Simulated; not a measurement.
Consider the formal hydrolysis of the Si–C bond: `CC(C)[SiH]` + H₂O → `O[SiH]` + `CCC`.

Program: an electronic-structure code. Geometries: PBE0-D4/def2-TZVP. ΔE: electronic, gas phase. CCSD(T)/CBS adds triple-zeta CCSD(T) − MP2 to the extrapolated MP2 energy (def2 sets, frozen cores). This one scheme is used for every species. Functionals use def2-TZVPP.

`CC(C)[SiH]`:

Z-matrix (Å, degrees):
```
C
C 1 1.532
Si 1 2.312 2 54.8
H 1 1.146 2 112.9 3 5.0
H 1 1.089 2 112.0 3 -112.0
H 1 1.090 2 114.0 3 120.6
C 2 1.513 1 114.4 3 123.2
H 2 1.091 1 110.2 3 -110.6
H 3 1.529 1 85.5 2 -99.6
H 7 1.093 2 111.1 1 -173.7
H 7 1.093 2 110.7 1 -54.4
H 7 1.096 2 112.0 1 66.3
```

H₂O:

Cartesian coordinates in Å:
```
O 0.144 0.361 0.005
H 0.197 -0.297 0.701
H -0.341 -0.065 -0.705
```

`O[SiH]`:

Cartesian coordinates in Å:
```
O -0.047 -0.199 -0.750
Si 0.183 0.524 0.724
H 0.214 0.343 -1.499
H -0.350 -0.668 1.525
```

`CCC`:

```xyz
11

C    -1.119   -0.230    0.589
C     0.324    0.232    0.468
C     0.879    0.058   -0.935
H    -1.215   -1.289    0.333
H    -1.769    0.332   -0.089
H    -1.502   -0.097    1.603
H     0.396    1.285    0.762
H     0.945   -0.323    1.179
H     1.917    0.394   -1.004
H     0.295    0.629   -1.663
H     0.849   -0.992   -1.243
```

```json
{"species": "`CC(C)[SiH]`", "r2SCAN0-D4 energy (Eh)": "-408.49322"}
{"species": "H₂O", "r2SCAN0-D4 energy (Eh)": "-76.41199"}
{"species": "`O[SiH]`", "r2SCAN0-D4 energy (Eh)": "-365.86262"}
{"species": "`CCC`", "r2SCAN0-D4 energy (Eh)": "-119.09724"}
```

(1) Work out ΔE.

Largest T1 diagnostic among the species: 0.016.

Answers

(1) ΔE = (-365.86262) + (-119.09724) − (-408.49322) − (-76.41199) = -0.05465 Eh = -143.5 kJ/mol. CCSD(T)/CBS gives -147.4 kJ/mol.

In def2-TZVPP, CCSD(T) changes the Hartree–Fock value by +38.8 kJ/mol (the triples alone add +6.3 kJ/mol) and MP2 changes it by +44.3 kJ/mol. The D4 term adds +11.6 kJ/mol with B3LYP and +6.1 kJ/mol with PBE0; it sums over pairs of atoms, weighted by their polarisabilities, and B3LYP, whose exchange is more repulsive, gets the larger term. Leaving LDA and LC-ωPBE aside and taking each functional with its dispersion term where it has one, the values, not all of them listed here, spread over 33.0 kJ/mol, from BHLYP-D4 to revPBE-D4. LDA lies +16.6 kJ/mol from PBE without D4.

B3LYP here is the variant with VWN-RPA as its local correlation; programs differ in this.

Wall-clock times of runs on species here (3 to 12 atoms): LC-wPBE/def2-TZVPP single point, 0.4 s on 4 threads; PBE0-D4/def2-TZVPP single point (4 runs), 0.2 to 4.6 s each on 2 to 4 threads; BHLYP-D4/def2-TZVPP single point (4 runs), 0.25 to 4.5 s each on 2 to 4 threads; r2SCAN0-D4/def2-TZVPP single point (4 runs), 0.4 to 7.5 s each on 2 to 4 threads; PBE0-D4/def2-TZVP relaxation (4 runs), 0.8 to 36 s each on 2 to 4 threads; PBE0-D4/def2-TZVP vibrational analysis (4 runs), 0.8 s to 3.9 min each on 2 to 4 threads. The processor was Arm Neoverse V2 (where recorded). Some hosts were shared, so the times are rough. The program was a development build.
